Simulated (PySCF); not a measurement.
Gas-phase reaction: 2 SiH3Br + H2O2 ⇌ Br2 + 4 H2 + Si2O2

Computed with PySCF and rigid-rotor harmonic-oscillator thermochemistry at 1 bar. † marks an energy on the PBE0/def2-TZVP geometry and frequencies; other levels use their own. CCSD(T) freezes the core. All species are closed-shell singlets. Br: all electrons, no relativistic terms. Si2O2: computed as isolated molecules; such fragments, hydroxides, amides, oligomers or adducts are transient or little studied in the gas. CCSD(T) isn't extrapolated to the basis-set limit.

PBE/def2-SVP gives ΔH°(298 K) = -6 kJ.

**Question.** What do CCSD(T)/def2-SVP†, PBE/def2-TZVP†, PBE0/def2-QZVP† give?

**Answer.** CCSD(T)/def2-SVP†: -12 kJ; PBE/def2-TZVP†: -69 kJ; PBE0/def2-QZVP†: -35 kJ. For scale, ΔH°(298 K) is -6 kJ at this level, -94 kJ at ωB97M-V/def2-TZVP†, and runs from -129 to 158 kJ over the 20 levels computed († marks an energy on the PBE0/def2-TZVP geometry).
